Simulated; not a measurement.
One change: `COC(F)(F)[SiH3]` becomes `FC(F)([SiH3])Cl`.

PBE0-D4/def2-TZVP geometries, multiplicity 1. Each molecule was computed in one conformer, which needn't be the lowest.

| property | `COC(F)(F)[SiH3]` |
| --- | --- |
| HOMO–LUMO gap (PBE/def2-TZVPP) / eV | 6.92 |
| HOMO energy (ωB97M-V/def2-TZVPP) / eV | -11.40 |
| HOMO–LUMO gap (ωB97M-V/def2-TZVPP) / eV | 13.45 |
| HOMO–LUMO gap (B3LYP/def2-TZVPP) / eV | 8.94 |
| LUMO energy (PBE0/def2-TZVPP) / eV | 0.45 |
| LUMO energy (B3LYP/def2-TZVPP) / eV | 0.21 |

(1) What does the change do to each property? (Estimate.)

Results:

(1) The program gave:
```csv
property,`FC(F)([SiH3])Cl`,shift
HOMO–LUMO gap (PBE/def2-TZVPP) / eV,6.37,-0.55
HOMO energy (ωB97M-V/def2-TZVPP) / eV,-11.21,0.19
HOMO–LUMO gap (ωB97M-V/def2-TZVPP) / eV,12.74,-0.71
HOMO–LUMO gap (B3LYP/def2-TZVPP) / eV,8.25,-0.69
LUMO energy (PBE0/def2-TZVPP) / eV,-0.26,-0.71
LUMO energy (B3LYP/def2-TZVPP) / eV,-0.50,-0.71
```

Positive LUMOs are unbound, so they and the gaps depend on the basis.

B3LYP here is the variant with VWN-RPA as its local correlation; programs differ in this.

Wall-clock times of runs on species here (8 to 12 atoms): PBE0-D4/def2-TZVPP single point (2 runs), 2.5 to 2.6 s each; PBE0-D4/def2-TZVP vibrational analysis, 2.6 min. They ran on 4 threads of Arm Neoverse V1 or Intel Xeon Platinum 8488C. The hosts were shared, and the program was a development build.
